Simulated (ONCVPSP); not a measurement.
Hardness and transferability of assorted potentials

Generated with ld1.x 7.5 (TM, RRKJ, ultrasoft, PAW), atompaw 4.2 or ONCVPSP 4.0.1. The cutoff is in Ry: for ld1.x and atompaw files where the sum of valence levels is converged to 10 mRy in a Bessel basis, for ONCV files where the hardest occupied wave has 1 mHa per electron of residual kinetic energy. The error is the largest all-electron minus pseudo excitation energy over each file’s own test configurations (ionisations up to +4, promotions, holes and added fractions of an electron), all of which were solved. The labels leave out finer settings (local radius, basis sizes, second energies), which also bear on the numbers. Spin-polarised tests are not counted. The rows are a selection from randomly drawn settings: files with unsolved tests, undetermined cutoffs or missed reference levels are left out.

A true bound ghost makes a file unfit for plane-wave use even where its test errors are small: the radial tests pick states by their node count and pass the ghost by.

| element | potential | cutoff (Ry) | largest error (meV) | bound ghosts |
| --- | --- | --- | --- | --- |
| F | ONCV, PBEsol, non-relativistic, rc 0.75/1.75 (sp), local smoothed, core correction yes, reference 2s2 2p4.5, qcut 9.3/9.8, projectors 2/2 | 152 | +362 | none |
| As | ONCV, PBE, non-relativistic, rc 1.35/1.55/0.65 (spd), local smoothed, core correction no, reference 3d10 4s2 4p2.5, qcut 4/5.3/28.6, projectors 2/2/1 | 519 | +87 | s |
| Ag | ONCV, LDA (Perdew-Wang 92), scalar-relativistic, rc 1.60/0.95/1.80 (spd), local smoothed, core correction yes, reference 4s2 4p6 4d10 5s1, qcut 6/6.3/6.6, projectors 2/2/1 | 308 | -9.9 | s |
| Nd | ONCV, PBE, scalar-relativistic, rc 2.05/1.70/3.05 (spd), local smoothed, core correction yes, reference 5s2 5p6 5d1 6s2, qcut 5.3/5.7/6.1, projectors 2/1/3 | 29 | -47 | none |
| Ta | ONCV, revPBE, fully relativistic, rc 1.70/2.20/1.75/2.35 (spdf), local smoothed, core correction yes, reference 5s2 5p6 5d3 6s2, qcut 7.4/7.8/5.9/4.6, projectors 3/2/2/1 | 38 | -19 | none |
| Bi | ONCV, PBE, fully relativistic, rc 1.80/2.45 (sp), local smoothed, core correction yes, reference 6s1 6p4, qcut 3.2/3.3, projectors 2/2 | 35 | -2000 | s |
| U | ONCV, LDA (Perdew-Zunger), fully relativistic, rc 2.40/3.10/2.50/1.60 (spdf), local smoothed, core correction yes, reference 5f3 6s2 6p6 6d1 7s1, qcut 4/3.8/4/11.1, projectors 2/1/1/2 | 89 | +460 | s, p3/2 |

Problem. Fill in the row for Cr: ONCV, PBEsol, scalar-relativistic, rc 3.40/4.00/1.80 (spd), local smoothed, core correction no, reference 3d5 4p1, qcut 2.1/2.4/7.8, projectors 3/3/2.

Solution. cutoff 50 Ry, largest error +25 meV, bound ghosts: none.

Cost: 8 timed runs behind this took 2.5 to 11 s of wall time each (median 5.3 s), on one thread (processor not recorded).
